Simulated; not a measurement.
Results of a calculation; reference values are marked as such.
Species: Th4+. Configuration: [Rn] (the NIST ground configuration). Code: a radial shooting solver on a logarithmic mesh with Libxc functionals. Model: scalar-relativistic Kohn-Sham, PBE, spin-polarised, spherical densities, finite nucleus; Fermi nuclear charge, rms radius 5.7848 fm.

Unscreened Slater integrals over Kohn-Sham orbitals (eV). They are taken over the spin-up orbitals. Empty in this configuration: 5f.

F0(6p,6p): 13.524
F2(6p,6p): 7.4622
F0(6p,6s): 14.591
G1(6p,6s): 9.2691
F0(6p,5d): 16.353
F2(6p,5d): 5.6469
G1(6p,5d): 1.7469
G3(6p,5d): 1.6619
F0(6p,5p): 16.737
F2(6p,5p): 4.8420
G0(6p,5p): 0.84686
G2(6p,5p): 1.1699
F0(6p,5f): 14.710
F2(6p,5f): 7.0165
G2(6p,5f): 5.1309
G4(6p,5f): 3.7507
F0(6s,6s): 16.114
F0(6s,5d): 18.883
G2(6s,5d): 3.3861
F0(6s,5p): 19.457
G1(6s,5p): 1.7233
F0(6s,5f): 16.406
G3(6s,5f): 5.6758
F0(5d,5d): 26.378
F2(5d,5d): 14.007
F4(5d,5d): 9.5301
F0(5d,5p): 28.410
F2(5d,5p): 14.840
G1(5d,5p): 18.463
G3(5d,5p): 11.640
F0(5d,5f): 20.176
F2(5d,5f): 9.2653
F4(5d,5f): 5.8550
G1(5d,5f): 10.665
G3(5d,5f): 6.5575
G5(5d,5f): 4.6650
F0(5p,5p): 31.133
F2(5p,5p): 16.828
F0(5p,5f): 20.995
F2(5p,5f): 8.6281
G2(5p,5f): 6.4886
G4(5p,5f): 4.4075
F0(5f,5f): 16.963
F2(5f,5f): 8.4871
F4(5f,5f): 5.5209
F6(5f,5f): 4.0407

The run behind this took 0.33 s (wall time) on one thread (processor not recorded).
